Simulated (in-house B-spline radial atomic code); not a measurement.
Radial electron density of Og, [Rn] 5f14 6d10 7s2 7p6. Method: Dirac-Kohn-Sham CAM-B3LYP, spherical fractional occupations, exact exchange averaged over the configuration, Fermi nucleus of rms radius 6.13519 fm. Calculated with an all-electron radial atomic-structure program (B-spline basis).

Columns: r (bohr), 4πr²n(r) (electrons per bohr), bar.

```
0.000169    14.76 ###
0.000214    20.35 ####
0.000271    27.44 #####
0.000343    36.27 #######
0.000433    47.03 ########
0.000547    60.13 ###########
0.000692    75.91 ##############
0.000875    94.39 #################
 0.00111    115.8 #####################
  0.0014    138.9 #########################
 0.00177    163.5 #############################
 0.00224    187.8 ##################################
 0.00283      209 #####################################
 0.00357    224.5 ########################################
 0.00452    231.4 #########################################
 0.00571    227.9 #########################################
 0.00722    214.9 #######################################
 0.00913    198.1 ####################################
  0.0115      187 ##################################
  0.0146    190.6 ##################################
  0.0185    210.8 ######################################
  0.0233    234.2 ##########################################
  0.0295    240.7 ###########################################
  0.0373    222.3 ########################################
  0.0471    203.2 ####################################
  0.0596    215.5 #######################################
  0.0754    245.4 ############################################
  0.0953    236.8 ##########################################
    0.12    191.7 ##################################
   0.152    179.8 ################################
   0.193    198.1 ####################################
   0.243    164.1 #############################
   0.308    101.3 ##################
   0.389    85.24 ###############
   0.492    84.37 ###############
   0.622    62.32 ###########
   0.786    39.67 #######
   0.994    26.71 #####
    1.26    17.64 ###
    1.59    10.83 ##
    2.01    6.285 #
    2.54    3.483 #
    3.21    1.739 
    4.06   0.7134 
    5.13    0.219 
    6.49  0.04413 
     8.2 0.005202 
    10.4 0.000295
```

On this grid the curve has 4 maxima, near 0.00452, 0.0295, 0.0754, 0.193 bohr.

The 7p1/2 radial function P(r) = rR(r), positive near the nucleus, with its small component Q(r) (sign convention: Q ≈ (P' + κP/r)/2c):

```json
{"r (bohr)": "0.000169", "P": "0.006772", "Q": "0.01613"}
{"r (bohr)": "0.000271", "P": "0.01077", "Q": "0.02141"}
{"r (bohr)": "0.000433", "P": "0.01556", "Q": "0.0276"}
{"r (bohr)": "0.000692", "P": "0.02163", "Q": "0.03476"}
{"r (bohr)": "0.00111", "P": "0.02969", "Q": "0.04278"}
{"r (bohr)": "0.00177", "P": "0.04054", "Q": "0.05082"}
{"r (bohr)": "0.00283", "P": "0.05556", "Q": "0.05748"}
{"r (bohr)": "0.00452", "P": "0.07557", "Q": "0.05977"}
{"r (bohr)": "0.00722", "P": "0.09907", "Q": "0.05324"}
{"r (bohr)": "0.0115", "P": "0.1163", "Q": "0.03354"}
{"r (bohr)": "0.0185", "P": "0.1009", "Q": "0.0007341"}
{"r (bohr)": "0.0295", "P": "0.01575", "Q": "-0.02863"}
{"r (bohr)": "0.0471", "P": "-0.1207", "Q": "-0.02713"}
{"r (bohr)": "0.0754", "P": "-0.1253", "Q": "0.008616"}
{"r (bohr)": "0.12", "P": "0.1284", "Q": "0.02108"}
{"r (bohr)": "0.193", "P": "0.1306", "Q": "-0.01121"}
{"r (bohr)": "0.308", "P": "-0.2784", "Q": "-0.007745"}
{"r (bohr)": "0.492", "P": "0.0924", "Q": "0.01215"}
{"r (bohr)": "0.786", "P": "0.374", "Q": "-0.002473"}
{"r (bohr)": "1.26", "P": "-0.4772", "Q": "-0.006652"}
{"r (bohr)": "2.01", "P": "-0.7945", "Q": "-0.0005923"}
{"r (bohr)": "3.21", "P": "-0.3612", "Q": "0.0007071"}
{"r (bohr)": "5.13", "P": "-0.05998", "Q": "0.0001727"}
{"r (bohr)": "8.2", "P": "-0.002656", "Q": "8.842e-06"}
```

Time and hardware: the run behind this took 34 s on one thread (processor not recorded).
